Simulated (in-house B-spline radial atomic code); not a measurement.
# The polonium ion Po²⁷⁺: [Kr] 4d10 4f11

Method: Dirac-Kohn-Sham BP86, spherical fractional occupations, Fermi nucleus of rms radius 5.5628 fm. Calculated with a radial B-spline atomic code at the basis-set limit.

Effective charges: Z_r = [3n² - l(l+1)]/(2<r>) from the radius, Z_e = n√(-2ε) from the energy, and Slater's rules. Values are occupation-weighted means over j. An effective charge above Z reflects the relativistic contraction of the inner shells.

```json
{"shell": "1s", "electrons": "2", "ε (eV)": "-93862", "<r> (bohr)": "0.01554", "Z_r": "96.52", "Z_e": "83.06", "Slater": "83.70"}
{"shell": "2s", "electrons": "2", "ε (eV)": "-17585", "<r> (bohr)": "0.06466", "Z_r": "92.79", "Z_e": "71.90", "Slater": "79.85"}
{"shell": "2p", "electrons": "6", "ε (eV)": "-15307", "<r> (bohr)": "0.059", "Z_r": "84.74", "Z_e": "67.08", "Slater": "79.85"}
{"shell": "3s", "electrons": "2", "ε (eV)": "-4864.3", "<r> (bohr)": "0.1679", "Z_r": "80.42", "Z_e": "56.72", "Slater": "72.75"}
{"shell": "3p", "electrons": "6", "ε (eV)": "-4203.7", "<r> (bohr)": "0.1694", "Z_r": "73.77", "Z_e": "52.73", "Slater": "72.75"}
{"shell": "3d", "electrons": "10", "ε (eV)": "-3470.7", "<r> (bohr)": "0.1547", "Z_r": "67.88", "Z_e": "47.91", "Slater": "62.85"}
{"shell": "4s", "electrons": "2", "ε (eV)": "-1703.2", "<r> (bohr)": "0.3637", "Z_r": "66.00", "Z_e": "44.75", "Slater": "56.25"}
{"shell": "4p", "electrons": "6", "ε (eV)": "-1478.6", "<r> (bohr)": "0.3838", "Z_r": "59.92", "Z_e": "41.70", "Slater": "56.25"}
{"shell": "4d", "electrons": "10", "ε (eV)": "-1204.3", "<r> (bohr)": "0.3973", "Z_r": "52.86", "Z_e": "37.63", "Slater": "44.85"}
{"shell": "4f", "electrons": "11", "ε (eV)": "-918.17", "<r> (bohr)": "0.3902", "Z_r": "46.13", "Z_e": "32.86", "Slater": "34.50"}
```

The least bound orbital is 4f7/2 at -915.1 eV, while the most diffuse is 4d5/2 (<r> = 0.401 bohr against 0.392 bohr): energy order and size order differ.

Spin-orbit splittings of the orbital energies (j = l + 1/2 above j = l - 1/2 when positive): 2p 2459 eV, 3p 554.3 eV, 3d 117.3 eV, 4p 144.5 eV, 4d 27.97 eV, 4f 7.153 eV.

For the 1s electron the small component carries 10.3 % of the norm, the zero-frequency Breit interaction raises the level by 372.4 eV, self-energy by 244.7 eV, and vacuum polarisation lowers it by 53.85 eV.

Time and hardware: the calculation behind this took 1.2 s (wall time) on one thread (processor not recorded).
